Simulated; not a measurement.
Reactions of C3H6BI, SMILES `C=C(I)BC`.

Program: an electronic-structure code. Geometries: PBE0-D4/def2-TZVP. ΔE: electronic, gas phase. CBS: MP2 limit from def2 TZ/QZ plus the TZ coupled-cluster correction, frozen cores. This one scheme is used for every species. Elements past krypton have def2 core potentials. For Ga, I, Sn outer-core shells are correlated without core-valence functions, which leaves a few kJ/mol of doubt a bond. Scalar relativity is left out up to krypton. Each species was taken in one conformer, which may not be the lowest. Close contacts that the SMILES don't draw, and that count in the energies: Al···I 2.94 Å in `C=C(I)[CH2][AlH2]`.

Question: Order these by ΔE at CCSD(T)/CBS, lowest first. (An estimate is asked.)
A. `C=C(I)BC` + `[GaH2][SnH3]` → `C[BH][SnH2][GaH2]` + `C=CI`
B. `C=C(I)BC` + H₂ → `C=CI` + `BC`
C. `C=C(I)BC` + `[CH3][AlH2]` → `C=C(I)[CH2][AlH2]` + `BC`
D. `C=C(I)BC` + `NC[SiH3]` → `CBNC[SiH3]` + `C=CI`
E. `C=C(I)BC` + `O=CO` → `CBOC=O` + `C=CI`
F. `C=C(I)BC` + HCl → `CBCl` + `C=CI`

Answer: D (-112.4 kJ/mol), E (-74.7 kJ/mol), F (-64.1 kJ/mol), B (+21.8 kJ/mol), A (+35.0 kJ/mol), C (+48.9 kJ/mol).

Largest T1 diagnostic: 0.016, for `O=CO`.

Wall times of runs on species here: PBE0-D4/def2-TZVP vibrational analysis (12 runs), 0.15 s to 4 min each. They ran on 2 to 4 threads of various AMD EPYC, Arm Neoverse and Intel Xeon processors (where recorded), plus one NVIDIA H100 GPU for one of the runs. Some shared hosts and GPUs; development build.
